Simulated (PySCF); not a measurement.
**Vertical ionisation from total energies**

System: C2H6AlCl (SMILES [CH3][Al]([CH3])[Cl]), singlet, at a GFN2-xTB geometry (such geometries of metal compounds can be far from the true shape). Level: DF-CAMB3LYP/cc-pVDZ in PySCF. Sums are taken with unrounded values, so a last digit can differ.

Total energies at one geometry, open shells unrestricted:

```csv
state,E (Eh)
"charge +0, multiplicity 1",-782.49710
"charge +1, multiplicity 2",-782.13248
"charge +0, multiplicity 3",-782.29102
```

The neutral's highest filled level lies at -9.03 eV.

Question: Work out the vertical ionisation energy, the singlet-triplet gap and compare with the orbital energy.

Answer: IP = E(+1) - E(0) = 0.36462 Eh × 27.2114 eV/Eh = 9.92 eV. The triplet lies 0.20609 Eh = 5.61 eV above the singlet. The orbital estimate -ε(HOMO) = 9.03 eV lies 0.89 eV below this method's own energy difference; for the exact functional the two agree, and approximate functionals with little or no exact exchange put the level too high. All are values of this method in this basis, for the states on which the SCF converged; none is measured.
